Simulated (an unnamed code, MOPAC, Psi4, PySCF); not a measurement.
Molecule: H3O, net charge 0, doublet state. SMILES: O.[H]
Geometry: optimised at B3LYP-D3(BJ)/def2-TZVP (unnamed code).

Wanted: vertical ionisation energy to the triplet, in eV. Terms: six Cartesian d functions in 6-31G* and its kin unless marked 5d; dispersion terms only where a functional's name holds one; valence correlation only; 6-311+G** with 5d; non-relativistic; each state is the SCF solution reached for its charge and spin; spin-orbit terms left out; UHF or UKS for open shells. CBS(X,Y): correlation extrapolated as X^-3; Hartree-Fock from the larger set. First-principles rows: single points at B3LYP-D3(BJ) geometries (unnamed code). Semi-empirical rows: differences of heats of formation at the shared geometry for vertical values.

Coupled cluster (unnamed code) is a level with limits of its own, used here on species with T1 under 0.025 (0.045 for open shells) and stable references: CCSD(T)/CBS(aug-cc-pVTZ,aug-cc-pVQZ).

Value to compare with, CCSD(T)/CBS(aug-cc-pVTZ,aug-cc-pVQZ) (unnamed code): 12.64 eV.

```json
[
 {"level": "AM1", "program": "MOPAC", "vertical ionisation energy to the triplet (eV)": "11.97", "difference": "-0.67"},
 {"level": "PM3", "program": "MOPAC", "vertical ionisation energy to the triplet (eV)": "12.03", "difference": "-0.61"},
 {"level": "PM6", "program": "MOPAC", "vertical ionisation energy to the triplet (eV)": "11.55", "difference": "-1.09"},
 {"level": "MNDO", "program": "MOPAC", "vertical ionisation energy to the triplet (eV)": "11.74", "difference": "-0.90"},
 {"level": "HF/6-31G*", "program": "unnamed code", "vertical ionisation energy to the triplet (eV)": "10.73", "difference": "-1.91"},
 {"level": "HF/6-311+G**", "program": "unnamed code", "vertical ionisation energy to the triplet (eV)": "10.89", "difference": "-1.75"},
 {"level": "PBE/6-311+G**", "program": "unnamed code", "vertical ionisation energy to the triplet (eV)": "12.61", "difference": "-0.03"},
 {"level": "B3LYP/STO-3G", "program": "unnamed code", "vertical ionisation energy to the triplet (eV)": "9.64", "difference": "-3.00"},
 {"level": "B3LYP/3-21G", "program": "unnamed code", "vertical ionisation energy to the triplet (eV)": "11.71", "difference": "-0.93"},
 {"level": "B3LYP/6-31G*", "program": "unnamed code", "vertical ionisation energy to the triplet (eV)": "12.24", "difference": "-0.40"},
 {"level": "B3LYP/6-311+G**", "program": "unnamed code", "vertical ionisation energy to the triplet (eV)": "12.64", "difference": "0.00"},
 {"level": "wB97X-D/6-31G*", "program": "Psi4", "vertical ionisation energy to the triplet (eV)": "12.27", "difference": "-0.37"},
 {"level": "MP2/6-311+G**", "program": "unnamed code", "vertical ionisation energy to the triplet (eV)": "12.47", "difference": "-0.17"},
 {"level": "PBE/def2-TZVPD", "program": "unnamed code", "vertical ionisation energy to the triplet (eV)": "12.61", "difference": "-0.03"},
 {"level": "M06-2X/def2-TZVPD", "program": "PySCF", "vertical ionisation energy to the triplet (eV)": "12.61", "difference": "-0.03"},
 {"level": "wB97M-V/def2-TZVPD", "program": "unnamed code", "vertical ionisation energy to the triplet (eV)": "12.52", "difference": "-0.12"}
]
```

Among the 13 habitual levels, B3LYP/STO-3G lies farthest from CCSD(T)/CBS(aug-cc-pVTZ,aug-cc-pVQZ) (unnamed code) (-3.00 eV); 0 of 13 lie above it, and their mean absolute difference is 0.91 eV, the median 0.67. One case shows no general order.

The levels are drawn from those run, B3LYP/6-31G* more often than the rest, none by its result; left out are runs that failed, that the program found above a lower state of the same kind, or whose <S^2> lies over 0.5 above the pure value.
